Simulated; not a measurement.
Reaction (substitution at a C–C bond): `CCC(C)C(=O)OC` + `C#CO` → `C#COC(=O)OC` + `CCCC`

Program: an electronic-structure code. Geometries: PBE0-D4/def2-TZVP. ΔE: electronic, gas phase. CCSD(T)/CBS adds triple-zeta CCSD(T) − MP2 to the extrapolated MP2 energy (def2 sets, frozen cores). This one scheme is used for every species. Functionals use def2-TZVPP. HSE06 is defined as in plane-wave codes. One conformer a species, not always the lowest.

`CCC(C)C(=O)OC`:

Z-matrix (Å, degrees):
```
C
C 1 1.518
H 1 1.093 2 111.1
H 1 1.094 2 111.3 3 120.4
H 1 1.092 2 111.1 3 -119.6
C 2 1.523 1 113.5 3 -62.1
H 2 1.094 1 110.0 3 59.5
H 2 1.095 1 109.9 3 176.9
C 6 1.510 2 110.8 1 64.3
C 6 1.528 2 111.8 1 -175.1
H 6 1.094 2 109.7 1 -54.3
O 9 1.203 6 125.2 2 39.6
O 9 1.340 6 111.7 2 -142.5
H 10 1.092 6 111.5 2 179.2
H 10 1.092 6 110.0 2 59.2
H 10 1.092 6 110.4 2 -60.2
C 13 1.424 9 115.2 6 -176.9
H 17 1.091 13 110.6 9 60.2
H 17 1.091 13 110.6 9 -60.3
H 17 1.088 13 105.9 9 179.9
```

`C#CO`:

Cartesian coordinates in Å:
```
C 0.690 -0.823 0.291
C 0.038 0.079 -0.152
O -0.622 1.060 -0.693
H 1.264 -1.624 0.689
H -1.369 1.308 -0.135
```

`C#COC(=O)OC`:

Cartesian coordinates in Å:
```
C 1.597 2.137 2.092
C 0.737 1.479 1.587
O -0.264 0.796 1.104
C -0.010 0.006 0.010
O 1.045 -0.103 -0.527
O -1.150 -0.577 -0.292
C -1.084 -1.451 -1.420
H 2.373 2.716 2.529
H -2.089 -1.850 -1.537
H -0.784 -0.898 -2.310
H -0.371 -2.255 -1.235
```

`CCCC`:

```xyz
14

C     1.561   -0.238    1.139
C     0.201   -0.514    0.523
C    -0.201    0.515   -0.522
C    -1.561    0.237   -1.139
H     1.580    0.739    1.629
H     1.826   -0.989    1.886
H     2.345   -0.237    0.376
H    -0.562   -0.543    1.310
H     0.198   -1.510    0.065
H     0.562    0.545   -1.308
H    -0.200    1.511   -0.064
H    -2.346    0.233   -0.377
H    -1.577   -0.739   -1.632
H    -1.826    0.990   -1.885
```

```tsv
level	ΔE (kcal/mol)
BLYP-D4	3.7
HSE06-D4	4.1
CAM-B3LYP-D4	3.6
BHLYP	1.9
CAM-B3LYP	2.2
LC-ωPBE	3.3
HF/def2-SVP	0.1
SCS-MP2/def2-QZVPP	4.9
```

Task: What does CCSD(T)/CBS give? (Estimate.)

Result: the program gave: +5.8 kcal/mol. The listed levels differ from it by -2.1, -1.7, -2.2, -3.9, -3.6, -2.5, -5.7, -0.9 kcal/mol.

Largest T1 diagnostic among the species: 0.014.

From BLYP to BHLYP (50 % exact exchange), in def2-TZVPP and without D4, ΔE moves by +1.0 kcal/mol. In def2-TZVPP, CCSD(T) changes the Hartree–Fock value by +4.7 kcal/mol (the triples alone add +0.5 kcal/mol) and MP2 changes it by +5.2 kcal/mol. Leaving LDA and LC-ωPBE aside and taking each functional with its dispersion term where it has one, the values, not all of them listed here, spread over 1.8 kcal/mol, from B2PLYP to ωB97M-V. LDA lies +1.5 kcal/mol from PBE without D4.

CCSD(T)/CBS has its own doubt, a few kJ/mol and more with outer-core shells, so smaller differences from it don't rank the levels.

Wall times of runs on species here (5 to 20 atoms): BLYP-D4/def2-TZVPP single point (4 runs), 0.4 to 6.5 s each on 2 to 4 threads, plus one NVIDIA H100 GPU for one of the runs; PBE0-D4/def2-TZVPP single point (4 runs), 0.45 to 8 s each on 2 to 4 threads, plus one NVIDIA H100 GPU for one of the runs; CCSD(T)/def2-SVP single point (4 runs), 0.3 to 6 s each on 2 to 4 threads, plus one NVIDIA H100 GPU for one of the runs; wB97M-V/def2-TZVPP single point (4 runs), 1.7 to 12 s each on 2 to 4 threads, plus one NVIDIA H100 GPU for one of the runs; CCSD(T)/def2-TZVPP single point (4 runs), 2.7 s to 2.3 min each on 2 to 4 threads, plus one NVIDIA H100 GPU for 2 of the runs; PBE0-D4/def2-TZVP vibrational analysis (3 runs), 10 s to 3.1 min each on 2 to 4 threads. They ran on various AMD EPYC, Arm Neoverse and Intel Xeon processors (where recorded). Some hosts and some GPUs were shared, so the times are rough. The program was a development build.
